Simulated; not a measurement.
Problem. These are the eigenvalues of the occupied orbitals of an atom or ion with whole-number occupations (eV). Calculated with a radial shooting solver on a logarithmic mesh with Libxc functionals: Dirac Kohn-Sham, PBEsol, spin-unpolarised, spherical densities, finite nucleus; Fermi nuclear charge, rms radius of each element as measured or else 0.836 A^(1/3) + 0.57 fm.

| orbital | eigenvalue |
|---|---|
| 1s1/2 | -96973.09 |
| 2s1/2 | -18656.92 |
| 2p1/2 | -18003.11 |
| 2p3/2 | -15404.94 |
| 3s1/2 | -5548.494 |
| 3p1/2 | -5252.203 |
| 3p3/2 | -4661.436 |
| 3d3/2 | -4177.821 |
| 3d5/2 | -4053.498 |
| 4s1/2 | -2210.800 |
| 4p1/2 | -2079.846 |
| 4p3/2 | -1911.302 |
| 4d3/2 | -1699.730 |
| 4d5/2 | -1665.902 |
| 4f5/2 | -1401.739 |

Which element is it, and in what charge state? The configuration may be excited. Open shells, if any, fill j = l - 1/2 first.

Solution. Z = 85, astatine, charge +35: At35+ in [Kr] 4d10 4f4. The list shows which subshells hold electrons but not how many an open one holds; the 1s level, -3563.7 hartree, gives Z - s = 84.4 by -(Z - s)^2/2, which with screening and relativity narrows Z to a few neighbours, and the depths of the outer levels then fix element, charge and occupations together.

Run time: the calculation behind this took 0.12 s on one thread (processor not recorded).
